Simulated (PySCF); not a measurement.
silicon atom (Si), triplet; TPSS/6-31G* (PySCF).

This input is right and runs as meant.

Here is a job for PySCF.
```python
from pyscf import gto, scf, dft

mol = gto.M(
    atom='''
Si    0.00000000    0.00000000    0.00000000
''',
    basis='6-31g*',
    spin=2,
    verbose=4,
)

mf = dft.UKS(mol)
mf.xc = 'tpss'
mf.kernel()
```

It converges to -289.36820 Eh.

Edit:
```diff
 mf = dft.UKS(mol)
-mf.xc = 'tpss'
+mf.xc = 'tpss,'
 mf.kernel()
```

Question: What happens when this is run?

Answer: A comma was put behind the name, which keeps the exchange part alone. The run ends without an error, but with the wrong result: -288.87885 Eh against -289.36820 Eh for the correct input (307.1 kcal/mol). Signs: functional in use tpss, in place of tpss.

Edit:
```diff
 mf = dft.UKS(mol)
-mf.xc = 'tpss'
+mf.xc = ',tpss'
 mf.kernel()
```

Question: Predict the outcome of the edited job.

Answer: A comma was put ahead of the name, which keeps the correlation part alone. The run doesn't converge: `SCF not converged.`.
